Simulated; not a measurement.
The input:
Input:
```yaml
crystal:
  periodic: [false, false, false]
  atoms:
    - {symbol: C, position_ang: [1.30815180, -0.19129891, 0.14654059]}
    - {symbol: C, position_ang: [0.10901014, -0.01594121, 0.01221143]}
    - {symbol: C, position_ang: [-1.22056561, 0.17849066, -0.13672909]}
    - {symbol: H, position_ang: [2.33913641, -0.34206600, 0.26203260]}
    - {symbol: H, position_ang: [-1.59247811, 1.02636034, -0.68281534]}
    - {symbol: H, position_ang: [-1.92623626, -0.51179755, 0.28864513]}
basis:
  gaussian:
    orbitals: STO-3G
hamiltonian:
  xc: {name: PBE0-DH}
magnetization: {spin_polarized: true, initial_magnetization: 1}
```

Task: Give the SCF-reference <S^2> at the level PBE0-DH/STO-3G run with an electronic-structure code.

Result: 0.828

Task: Estimate the full MP2 correlation energy (frozen core, before the double hybrid scales it down) that PBE0-DH/STO-3G returns for this input.

Result: -0.2193 Eh

Task: Give the number of basis functions at the level PBE0-DH/STO-3G.

Result: 18
